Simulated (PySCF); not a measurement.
Screening by computed properties: pick the candidate that meets the target.

All species are isolated and taken at one optimised geometry, non-relativistic unless stated. Electronic properties by PySCF.

Dipoles, sizes and rotational constants follow the conformer. The torsions of the flexible species, by atom-mapped SMILES:
- `[CH3:1][C:2](=[S:3])[GeH2:4][NH:5][SiH3:6]`: C1–C2–Ge4–N5 8°, C2–Ge4–N5–Si6 -78°
- `[CH3:1][Ge@H:2]([PH2:3])[Br:4]`: H–P3–Ge2–C1 82°, H–P3–Ge2–C1 176°
- `[BH2:1][PH:2][SiH2:3][OH:4]`: B1–P2–Si3–O4 166°, H–O4–Si3–P2 -54°
- `[CH3:1][NH2+:2][B@-:3]([CH3:4])([C:5]#[N:6])[CH:7]([CH3:8])[CH3:9]`: C1–N2–B3–C4 60°, N2–B3–C7–C8 -68°

The conformers of `CC1(C)[C@H]2CC[C@](C)(C2)[C@H]1O`, `FC(F)=C(F)C1CC=CC1`, `CO[C@H]1CBCCC1` and `C[SiH]1O[SiH2]O[SiH2]O1` aren't listed.

**Question.** Wanted: HOMO–LUMO gap between 7 eV and 9.3 eV (CAM-B3LYP/def2-SVPD) and HOMO energy below -8.7 eV (CAM-B3LYP/def2-SVPD), at PBE0-D3(BJ)/def2-SVP geometries. Which candidate meets both?
A. `CC(C)=[O]->[Ga]([Cl])([Cl])[Cl]`
B. `CC1(C)[C@H]2CC[C@](C)(C2)[C@H]1O`
C. `FC(F)=C(F)C1CC=CC1`
D. `C1=CC[Se]C1`
E. `C[C](=S)[GeH2][NH][SiH3]`
F. `CO[C@H]1CBCCC1`
G. `C[SiH]1O[SiH2]O[SiH2]O1`

**Answer.** A. Computed values:
```csv
species,HOMO–LUMO gap,HOMO energy
C[C](=S)[GeH2][NH][SiH3],6.33 eV,-7.61 eV
C1=CC[Se]C1,8.13 eV,-7.30 eV
CC(C)=[O]->[Ga]([Cl])([Cl])[Cl],8.56 eV,-9.93 eV
CO[C@H]1CBCCC1,8.95 eV,-8.67 eV
FC(F)=C(F)C1CC=CC1,9.59 eV,-8.54 eV
CC1(C)[C@H]2CC[C@](C)(C2)[C@H]1O,9.87 eV,-8.79 eV
C[SiH]1O[SiH2]O[SiH2]O1,10.60 eV,-9.63 eV
```

**Question.** Wanted: smallest rotational constant between 0.8 GHz and 2 GHz (PBE0-D3(BJ)/def2-SVP) and dipole moment above 4 D (CAM-B3LYP/def2-SVPD), at PBE0-D3(BJ)/def2-SVP geometries. Which candidate meets both?
A. `[NH3]->[Ga]([Cl])([Cl])[Cl]`
B. `BP[SiH2]O`
C. `C1[Se]CC=C1`
D. `[CH3][Ge@H]([PH2])[Br]`
E. `C[C](=S)[GeH2][NH][SiH3]`

**Answer.** A. Computed values:
```
                    species  smallest rotational constant  dipole moment
   C[C](=S)[GeH2][NH][SiH3]                     0.683 GHz         2.31 D
     [CH3][Ge@H]([PH2])[Br]                     0.987 GHz         2.59 D
[NH3]->[Ga]([Cl])([Cl])[Cl]                     1.060 GHz         6.16 D
                  BP[SiH2]O                     1.959 GHz         0.61 D
                C1[Se]CC=C1                     2.114 GHz         1.67 D
```

**Question.** Wanted: electronic spatial extent ⟨r²⟩ about the centre of nuclear charge below 600 bohr² (CAM-B3LYP/def2-SVPD) and lowest triplet excitation (Tamm–Dancoff) below 6.3 eV (TDA CAM-B3LYP/def2-SVPD), at PBE0-D3(BJ)/def2-SVP geometries. Which candidate meets both?
A. `C[C](=S)[GeH2][NH][SiH3]`
B. `CC(C)[B@@-](C)(C#N)[NH2+]C`
C. `[Se]1CC=CC1`
D. `[CH3][Ge@H]([PH2])[Br]`
E. `[SiH2](PB)O`
F. `[NH3]->[Ga]([Cl])([Cl])[Cl]`

**Answer.** C. Computed values:
```csv
species,electronic spatial extent ⟨r²⟩ about the centre of nuclear charge,lowest triplet excitation (Tamm–Dancoff)
[Se]1CC=CC1,579 bohr²,3.98 eV
[SiH2](PB)O,627 bohr²,3.56 eV
[CH3][Ge@H]([PH2])[Br],1112 bohr²,5.23 eV
[NH3]->[Ga]([Cl])([Cl])[Cl],1165 bohr²,6.40 eV
CC(C)[B@@-](C)(C#N)[NH2+]C,1388 bohr²,6.19 eV
C[C](=S)[GeH2][NH][SiH3],1634 bohr²,1.70 eV
```

Wall time of the runs: PBE0-D3(BJ)/def2-SVP geometry optimisation (5 runs, 8 to 15 atoms), 27 s to 7.2 min each; TDDFT CAM-B3LYP/def2-SVPD (11 runs, 8 to 29 atoms), 30 s to 8 min each. They ran on one thread of various Arm Neoverse and Intel Xeon processors (where recorded). Each time covers all that its run computed. Some hosts were shared with other jobs.
